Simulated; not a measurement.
Consider the formal exchange of groups at a B–C bond: `BCI` + `CB(F)I` → `BB(C)I` + `FCI`.

Isolated molecules relaxed with PBE0-D4/def2-TZVP; ΔE leaves out vibrations. CBS: MP2 limit from def2 TZ/QZ plus the TZ coupled-cluster correction, frozen cores. Functionals use def2-TZVPP. B3LYP here is the variant with VWN-RPA as its local correlation; programs differ in this. HSE06 is defined as in plane-wave codes. Elements past krypton have def2 core potentials. For I outer-core shells are correlated without core-valence functions, which leaves a few kJ/mol of doubt a bond. Close contacts that the SMILES don't draw, and that count in the energies: I···B 2.50 Å in `BCI`; I···B 2.66 Å in `BB(C)I`.

`BCI`:

```xyz
7

B    -0.298    0.683   -0.447
C     0.193   -0.726   -0.029
I     0.404    0.243    1.915
H     0.488    1.473   -0.876
H    -1.465    0.934   -0.395
H     1.189   -1.070   -0.293
H    -0.511   -1.538    0.125
```

`CB(F)I`:

```xyz
7

C     0.729    0.056   -0.235
B    -0.657   -0.123    0.440
F    -0.786   -0.462    1.704
I    -2.485    0.187   -0.646
H     0.799   -0.551   -1.142
H     0.850    1.095   -0.559
H     1.550   -0.201    0.437
```

`BB(C)I`:

```xyz
9

B    -1.556    0.299   -0.496
B    -0.061    0.064    0.077
C     1.389   -0.440   -0.037
I    -0.787    1.007    1.949
H    -1.846    1.323   -1.046
H    -2.410   -0.525   -0.334
H     1.632   -0.799   -1.039
H     2.104    0.335    0.253
H     1.536   -1.264    0.671
```

`FCI`:

Cartesian coordinates in Å:
```
F -0.800 0.810 0.816
C -0.011 0.191 -0.092
I 0.366 -1.840 0.475
H -0.513 0.155 -1.057
H 0.958 0.684 -0.141
```

| level | ΔE (eV) |
| --- | --- |
| B97M-V | 2.66 |
| B3LYP-D4 | 2.65 |
| BHLYP-D4 | 2.75 |
| CAM-B3LYP-D4 | 2.72 |
| HSE06 | 2.64 |
| HF/def2-SVP | 2.87 |
| HF/def2-QZVPP | 2.81 |
| SCS-MP2/def2-QZVPP | 2.86 |

Problem. What does CCSD(T)/CBS give? (An estimate is asked.)

Solution. The calculation gave: +2.78 eV. The listed levels differ from it by -0.12, -0.13, -0.03, -0.06, -0.14, 0.09, 0.03, 0.08 eV.

Problem. What do rigid-rotor, harmonic-oscillator terms from PBE0-D4/def2-TZVP frequencies (298.15 K, 1 bar) make of the CCSD(T)/CBS value? (Best estimate.)

Solution. The calculation gave: ΔZPE = -0.03 eV, ΔH = +2.76 eV, ΔS = 8 J/(mol·K), ΔG = +2.74 eV. Modes under 50 cm⁻¹ make the entropy rough.

Largest T1 diagnostic among the species: 0.012.

From PBE to PBE0 (25 % exact exchange), in def2-TZVPP and without D4, ΔE moves by +0.11 eV. At CCSD(T), def2-SVP lies +0.11 eV from the extrapolated value and def2-TZVPP +0.02 eV. Leaving LDA and LC-ωPBE aside and taking each functional with its dispersion term where it has one, the values, not all of them listed here, spread over 0.29 eV, from revPBE-D4 to PBE-QIDH. LDA lies +0.08 eV from PBE without D4.

CCSD(T)/CBS has its own doubt, a few kJ/mol and more with outer-core shells, so smaller differences from it don't rank the levels.

Wall times of runs on species here (5 to 9 atoms): revPBE-D4/def2-TZVPP single point (4 runs), 0.6 to 1.6 s each on 2 threads; PBE0-D4/def2-TZVPP single point (4 runs), 0.75 to 2.8 s each on 2 threads; BHLYP-D4/def2-TZVPP single point (4 runs), 0.85 to 3.9 s each on 2 threads; B97M-V/def2-TZVPP single point (4 runs), 2.3 to 8 s each on 2 threads; CCSD(T)/def2-QZVPP single point, 12 s on one NVIDIA H100 GPU, with 2 threads; PBE0-D4/def2-TZVP vibrational analysis (4 runs), 12 s to 2.4 min each on 2 threads. They ran on Arm Neoverse V2 or Intel Xeon 6975P-C (where recorded). Some hosts and some GPUs were shared with other jobs. The program was a development build.
